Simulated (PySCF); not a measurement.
**Computed structure and properties of Tl(CH3)2(OH)**

System: Tl(CH3)2(OH) (singlet); start: displaced along the imaginary mode (C1). Method: PySCF 2.14.0, RKS TPSS, Tl def2-SVP with ECP60, C def2-SVP, H def2-SVP, O def2-SVP; non-relativistic Hamiltonian with scalar-relativistic core potentials where named; density fitting; no spin-orbit coupling.

Input of the relaxation:

```python
mol = gto.M(atom='''
Tl     0.03512     0.05930     0.02065
C      2.20363    -0.45922     0.03957
H      2.46821    -0.72892    -0.99538
H      2.80264     0.39523     0.38752
H      2.32006    -1.32940     0.70223
C     -1.50318     1.65869     0.04396
H     -1.86843     1.75823    -0.99185
H     -2.32437     1.32249     0.69625
H     -1.08377     2.61237     0.39898
O     -1.02728    -1.78221    -0.36934
H     -1.49440    -2.08858     0.46984''',
    basis={'Tl': 'def2-SVP', 'C': 'def2-SVP', 'H': 'def2-SVP', 'O': 'def2-SVP'},
    ecp={'Tl': 'def2-SVP'},
    charge=0, spin=0)
mf = dft.RKS(mol, xc='TPSS')
mf.grids.atom_grid = (50, 194)
mf = mf.density_fit()  # fitting sets: Tl def2-universal-JKFIT, C def2-universal-JKFIT, H def2-universal-JKFIT, O def2-universal-JKFIT
mf.conv_tol = 1e-08; mf.max_cycle = 55
mf.kernel(dm0)  # dm0: converged density of the start geometry
# quasi-Newton relaxation in Cartesian coordinates to a largest gradient under 0.00045 Eh/bohr, steps kept in the point group
```

Run from Python with OMP_NUM_THREADS=2; the lines above give its settings. Where DIIS fails, smearing, a level shift and second-order steps follow.
It took 2.4 min on 2 threads of Intel(R) Xeon(R) Platinum 8375C CPU @ 2.90GHz (Ice Lake) (shared host), from the converged density of the start.

Course of the relaxation:

```tsv
step	energy above end (eV)	largest force component within the symmetry (eV/Å)
0	0.1865	1.144
1	0.1442	0.299
2	0.1330	0.640
3	0.1199	0.845
4	0.0923	0.696
5	0.0677	0.250
6	0.0527	0.375
7	0.0435	0.855
10	0.0066	0.170
11	0.0042	0.511
12	0.0037	0.500
13	0.0004	0.035
14	0.0001	0.042
15	0.0000	0.020
```
(The steps between are left out.)

Relaxed geometry (C1):

```xyz
11

Tl    0.0728    0.0723    0.0419
C     2.2211   -0.4555   -0.0077
H     2.4380   -0.8181   -1.0247
H     2.8505    0.4123    0.2384
H     2.3565   -1.2686    0.7212
C    -1.5251    1.6193    0.0557
H    -1.7700    1.8596   -0.9923
H    -2.4075    1.2052    0.5681
H    -1.1596    2.5192    0.5748
O    -0.7874   -1.8950    0.0973
H    -1.7611   -1.8328    0.1297
```

```tsv
contact	Å
Tl1–C2 (CH3)	2.213
Tl1–C6 (CH3)	2.224
Tl1–O10 (OH)	2.148
```

On the finer grid (75, 302):

* HOMO: -5.40 eV
* LUMO: -1.23 eV
* Dipole about the centre of mass: 2.81 D
* Set of Mulliken populations of Tl1 outside the core potential: s 3.39, p 7.12, d 10.12
* D3(BJ) dispersion energy (not in the energies): -0.224 eV

```
atom  Mulliken (e)  Löwdin (e)  spin (e)
 Tl1          0.37        0.39      0.00
  C2         -0.23       -0.19      0.00
  H3          0.07        0.04      0.00
  H4          0.06        0.04      0.00
  H5          0.08        0.05      0.00
  C6         -0.24       -0.21      0.00
  H7          0.07        0.04      0.00
  H8          0.06        0.04      0.00
  H9          0.06        0.04      0.00
 O10         -0.47       -0.30      0.00
 H11          0.16        0.06      0.00
```

No frequency check is given for this geometry.

Taking off one CH3 (charge -1, singlet; the rest: singlet) in vacuum, both parts rigid, costs 11.35 eV; the small basis without counterpoise inflates it. Most of it is the attraction of opposite charges; other ways to part are cheaper, and one spin state was tried for the rest.

Rigid scan of CH3 along the line from its metal:

```
distance to C2 (Å)  energy (eV)
              1.91        0.763
              2.01        0.291
              2.11        0.063
              2.21        0.000
              2.31        0.046
              2.41        0.163
              2.61        0.512
              2.91        1.125
              3.31        1.869
              3.81        2.556
```

Taking off one OH (charge -1, singlet; the rest: singlet) in vacuum, both parts rigid, costs 9.53 eV; the small basis without counterpoise inflates it. Most of it is the attraction of opposite charges; other ways to part are cheaper, and one spin state was tried for the rest.

Rigid scan of OH along the line from its metal:

(distance to O10 (Å), energy (eV)): (1.85, 1.052), (1.95, 0.397), (2.05, 0.085), (2.15, 0.000), (2.25, 0.063), (2.35, 0.216), (2.55, 0.658), (2.85, 1.386), (3.25, 2.208), (3.75, 2.933)

One start shape was tried, so this needn't be the lowest isomer.
